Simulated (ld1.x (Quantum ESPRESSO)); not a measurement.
## Building the PAW potential for nickel (Ni) (LDA (PZ), scalar-relativistic).

Input for ld1.x (Quantum ESPRESSO) 7.5:

```
&input
   title='Ni', zed=28., rel=1, dft='PZ', iswitch=3,
   config='[Ar] 3d8 4s2 4p0',
   nld=3, rlderiv=1.95, eminld=-10.0, emaxld=5.0, deld=0.04
 /
 &inputp
   pseudotype=3, lpaw=.true., tm=.true., lloc=-1, rcloc=1.80,
   nlcc=.true., new_core_ps=.true., rcore=1.00,
   which_augfun='BESSEL', rmatch_augfun=0.75,
   file_pseudopw='Ni.UPF', file_wfcaegen='ae.wfc', file_wfcncgen='nc.wfc', file_beta='beta', file_chi='chi', file_wfcusgen='us.wfc'
 /
6
3S  1  0   2.00   0.00  1.10  1.40  0.0
4S  2  0   2.00   0.00  1.10  1.40  0.0
3P  2  1   6.00   0.00  1.30  1.80  0.0
4P  3  1   0.00   0.00  1.30  1.80  0.0
3D  3  2   8.00   0.00  0.95  1.05  0.0
3D  3  2   0.00   1.65  0.95  1.05  0.0
 &test
   configts(1)='3s2 3p6 3d8 4s2 4p0'
 /
```

Command:

```bash
ld1.x < Ni.in > Ni.out
```

Output (shortened: banner, matrices, multipoles, cross overlaps and the repeated all-electron block are left out):

```
Program LD1 v.7.5
     --------------------------- All-electron run ----------------------------

     Ni
     scalar relativistic calculation

     atomic number is 28.00
     dft =PZ   lsd =0 sic =0 latt =0  beta=0.20 tr2=1.0E-14
     Exchange-correlation= PZ
                           (   1   1   0   0   0   0   0)
     mesh =1195 r(mesh) =  98.77016 a.u. xmin = -7.00 dx = 0.01250
     1 Ry =  13.60569312 eV, c = 137.03599908

     n l     nl                  e(Ry)          e(Ha)          e(eV)
     1 0     1S 1( 2.00)      -602.3315      -301.1658     -8195.1378
     2 0     2S 1( 2.00)       -72.0170       -36.0085      -979.8406
     2 1     2P 1( 6.00)       -62.0451       -31.0226      -844.1671
     3 0     3S 1( 2.00)        -8.1215        -4.0607      -110.4982
     3 1     3P 1( 6.00)        -5.2373        -2.6186       -71.2568
     3 2     3D 1( 8.00)        -0.6716        -0.3358        -9.1379
     4 0     4S 1( 2.00)        -0.4311        -0.2156        -5.8660
     4 1     4P 1( 0.00)        -0.0986        -0.0493        -1.3419

     final scf error:  8.2E-15 reached in  33 iterations

     Etot =   -3036.111944 Ry,   -1518.055972 Ha,  -41308.407400 eV

     Ekin =    3076.963985 Ry,    1538.481993 Ha,   41864.227733 eV
     Encl =   -7292.256356 Ry,   -3646.128178 Ha,  -99216.202148 eV
     Eh   =    1300.582333 Ry,     650.291167 Ha,   17695.324110 eV
     Exc  =    -121.401907 Ry,     -60.700954 Ha,   -1651.757096 eV

     normalization and overlap integrals

     s(1S/1S) =  1.000000  <r> =   0.0542  <r2> =    0.0039  r(max) =   0.0353
     s(2S/2S) =  1.000000  <r> =   0.2454  <r2> =    0.0711  r(max) =   0.2055
     s(2P/2P) =  1.000000  <r> =   0.2155  <r2> =    0.0570  r(max) =   0.1641
     s(3S/3S) =  1.000000  <r> =   0.7415  <r2> =    0.6357  r(max) =   0.6410
     s(3P/3P) =  1.000000  <r> =   0.7794  <r2> =    0.7184  r(max) =   0.6491
     s(3D/3D) =  1.000000  <r> =   1.0112  <r2> =    1.3888  r(max) =   0.6252
     s(4S/4S) =  1.000000  <r> =   2.7825  <r2> =    9.0536  r(max) =   2.2096
     s(4P/4P) =  1.000000  <r> =   4.2142  <r2> =   21.5588  r(max) =   3.1355

     ------------------------ End of All-electron run ------------------------

     --------------------- Generating PAW atomic setup --------------------

      Generating local potential from pseudized AE potential:
      Matching radius rcloc =   1.8000

      Local pseudo, rcloc= 1.809 Estimated cut-off energy=     7.53 Ry

      Computing core charge for nlcc:

       r > 1.01 : true rho core
      Core charge pseudized with two Bessel functions
      Integrated core pseudo-charge :   0.02
      Wfc-us  3S rcutus= 1.409  Estimated cut-off energy=    28.12 Ry
      Wfc-us  4S rcutus= 1.409  Estimated cut-off energy=    58.09 Ry
      Wfc-us  3P rcutus= 1.809  Estimated cut-off energy=    27.09 Ry
      Wfc-us  4P rcutus= 1.809  Estimated cut-off energy=    20.96 Ry
      Wfc-us  3D rcutus= 1.044  Estimated cut-off energy=   104.94 Ry
      Wfc-us  3D rcutus= 1.044  Estimated cut-off energy=   121.53 Ry

     Required augmentation: BESSEL   radius:    0.750000
     Suggested rho cutoff for augmentation: 174.58 Ry

     Estimated PAW energy = -423.621002 Ryd

     ------------------- End of pseudopotential generation -------------------

     Computing logarithmic derivative in   1.96220

       Warning: n=3, l=1 expected 1 nodes, found 0
       Setting wfc to zero for this iteration
       (This warning will only be printed once per wavefunction)

       Zero norm: self consistency problem; state:  5 (l=  1, j=0.0)
     Computing logarithmic derivative in   1.96220
     Computing the partial wave expansion
     R is outside the sphere for l=    0 j= 0.00
     R is outside the sphere for l=    0 j= 0.00
     R is outside the sphere for l=    1 j= 0.00
     R is outside the sphere for l=    1 j= 0.00
     R is outside the sphere for l=    2 j= 0.00
     R is outside the sphere for l=    2 j= 0.00

     ---------------------- Testing the pseudopotential ----------------------

     Ni
     scalar relativistic calculation

     atomic number is 28.00   valence charge is 18.00
     dft = SLA  PZ   NOGX NOGC   lsd =0 sic =0 latt =0  beta=0.20 tr2=1.0E-14
     mesh =1195 r(mesh) =  98.77016 xmin = -7.00 dx = 0.01250

     n l     nl             e AE (Ry)        e PS (Ry)    De AE-PS (Ry)
     1 0     3S   1( 2.00)       -8.12147       -8.12142       -0.00005
     2 1     3P   1( 6.00)       -5.23728       -5.23720       -0.00007
     3 2     3D   1( 8.00)       -0.67162       -0.67158       -0.00004
     2 0     4S   1( 2.00)       -0.43115       -0.43114       -0.00000
     3 1     4P   1( 0.00)       -0.09863       -0.09863        0.00000

     eps = 8.6E-15  iter =  6

     Etot =   -3036.111944 Ry,   -1518.055972 Ha,  -41308.407400 eV
     Etotps =  -423.620897 Ry,    -211.810448 Ha,   -5763.655925 eV

     Ekin =     381.465439 Ry,     190.732719 Ha,    5190.101699 eV
     Encl =    -980.087486 Ry,    -490.043743 Ha,  -13334.769563 eV
     Ehrt =     296.403189 Ry,     148.201595 Ha,    4032.770835 eV
     Ecxc =    -121.402040 Ry,     -60.701020 Ha,   -1651.758895 eV
     (Ecc =      -0.009458 Ry,      -0.004729 Ha,      -0.128681 eV)

     ---------------------- End of pseudopotential test ----------------------
```

Generation and configuration tests took about 2.4 s on one core of a shared server CPU.

Transferability test of the new file with ld1.x, input:

```
&input
   title='Ni', zed=28., rel=1, dft='PZ', iswitch=2,
   config='[Ar] 3d8 4s2 4p0'
 /
 &test
   file_pseudo='Ni.UPF', nconf=10,
   configts(1)='3s2 3p6 3d8 4s2 4p0',
   configts(2)='3s2 3p6 3d8 4s1 4p0',
   configts(3)='3s2 3p6 3d8 4s0 4p0',
   configts(4)='3s2 3p6 3d7 4s0 4p0',
   configts(5)='3s1 3p6 3d8 4s2 4p0',
   configts(6)='3s2 3p6 3d8 4s1 4p1',
   configts(7)='3s2 3p6 3d8.5 4s1.5 4p0',
   configts(8)='3s2 3p6 3d8 4s0 4p1',
   configts(9)='3s2 3p6 3d8 4s2 4p0', lsdts(9)=1,
   configts(10)='3s2 3p6 3d8 4s1 4p0', lsdts(10)=1
 /
```

```bash
ld1.x < Ni.test.in > Ni.test.out
```

Pseudopotential blocks of its output, shortened (energy terms left out; the distinct warnings before each block abridged to one line each):

```
     Warning: n=3, l=1 expected 1 nodes, found 0
     ---------------------- Testing the pseudopotential ----------------------

     n l     nl             e AE (Ry)        e PS (Ry)    De AE-PS (Ry)
     1 0     3S   1( 2.00)       -8.12147       -8.12142       -0.00005
     2 1     3P   1( 6.00)       -5.23728       -5.23720       -0.00007
     3 2     3D   1( 8.00)       -0.67162       -0.67158       -0.00004
     2 0     4S   1( 2.00)       -0.43115       -0.43114       -0.00000
     3 1     4P   1( 0.00)       -0.09863       -0.09863        0.00000

     eps = 5.9E-15  iter =  6

     Etot =   -3036.111944 Ry,   -1518.055972 Ha,  -41308.407400 eV
     Etotps =  -423.620897 Ry,    -211.810448 Ha,   -5763.655922 eV

     ---------------------- End of pseudopotential test ----------------------

          Warning: n=1, l=0 expected 0 nodes, found 1
     ---------------------- Testing the pseudopotential ----------------------

     n l     nl             e AE (Ry)        e PS (Ry)    De AE-PS (Ry)
     1 0     3S   1( 2.00)       -8.79690       -8.79681       -0.00009
     2 1     3P   1( 6.00)       -5.91349       -5.91395        0.00046
     3 2     3D   1( 8.00)       -1.34216       -1.34205       -0.00011
     2 0     4S   1( 1.00)       -0.99315       -0.99314       -0.00001
     3 1     4P   1( 0.00)       -0.57324       -0.57324        0.00000

     eps = 2.2E-15  iter = 11

     Etot =   -3035.406302 Ry,   -1517.703151 Ha,  -41298.806649 eV
     Etotps =  -422.915188 Ry,    -211.457594 Ha,   -5754.054269 eV
     dEtot_ae =       0.705642 Ry
     dEtot_ps =       0.705708 Ry,   Delta E=      -0.000066 Ry

     ---------------------- End of pseudopotential test ----------------------

          Warning: convergence not achieved
     Warning: n=2, l=1 expected 0 nodes, found 1
     Warning: n=3, l=2 expected 0 nodes, found 1
     ---------------------- Testing the pseudopotential ----------------------

     n l     nl             e AE (Ry)        e PS (Ry)    De AE-PS (Ry)
     1 0     3S   1( 2.00)       -9.57496       -9.54820       -0.02676  !
     2 1     3P   1( 6.00)       -6.69209       -6.69317        0.00107
     3 2     3D   1( 8.00)       -2.10990       -2.10955       -0.00035
     2 0     4S   1( 0.00)       -1.60533       -1.60526       -0.00007
     3 1     4P   1( 0.00)       -1.10670       -1.10670        0.00000

     eps = 3.3E+01  iter =201

     Etot =   -3034.108361 Ry,   -1517.054180 Ha,  -41281.147256 eV
     Etotps =  -355.567320 Ry,    -177.783660 Ha,   -4837.739847 eV
     dEtot_ae =       2.003584 Ry
     dEtot_ps =      68.053576 Ry,   Delta E=     -66.049993 Ry

     ---------------------- End of pseudopotential test ----------------------

          ---------------------- Testing the pseudopotential ----------------------

     n l     nl             e AE (Ry)        e PS (Ry)    De AE-PS (Ry)
     1 0     3S   1( 2.00)      -11.03008      -11.03204        0.00196
     2 1     3P   1( 6.00)       -8.13124       -8.13302        0.00178
     3 2     3D   1( 7.00)       -3.48270       -3.48423        0.00153
     2 0     4S   1( 0.00)       -2.46620       -2.46599       -0.00021
     3 1     4P   1( 0.00)       -1.86648       -0.82530       -1.04118  !

     eps = 7.4E-15  iter =  9

     Etot =   -3031.330247 Ry,   -1515.665124 Ha,  -41243.349100 eV
     Etotps =  -418.838569 Ry,    -209.419285 Ha,   -5698.589044 eV
     dEtot_ae =       4.781697 Ry
     dEtot_ps =       4.782327 Ry,   Delta E=      -0.000630 Ry

     ---------------------- End of pseudopotential test ----------------------

          ---------------------- Testing the pseudopotential ----------------------

     n l     nl             e AE (Ry)        e PS (Ry)    De AE-PS (Ry)
     1 0     3S   1( 1.00)       -9.40090       -9.40201        0.00111
     2 1     3P   1( 6.00)       -6.50117       -6.49768       -0.00349
     3 2     3D   1( 8.00)       -1.85819       -1.85862        0.00043
     2 0     4S   1( 2.00)       -1.13066       -1.13091        0.00025
     3 1     4P   1( 0.00)       -0.66315       -0.66315        0.00000

     eps = 9.9E-15  iter = 22

     Etot =   -3027.375866 Ry,   -1513.687933 Ha,  -41189.546995 eV
     Etotps =  -414.882488 Ry,    -207.441244 Ha,   -5644.763811 eV
     dEtot_ae =       8.736079 Ry
     dEtot_ps =       8.738409 Ry,   Delta E=      -0.002330 Ry

     ---------------------- End of pseudopotential test ----------------------
```

The test run then stopped with an error in new_paw_hamiltonian: “negative rho”.
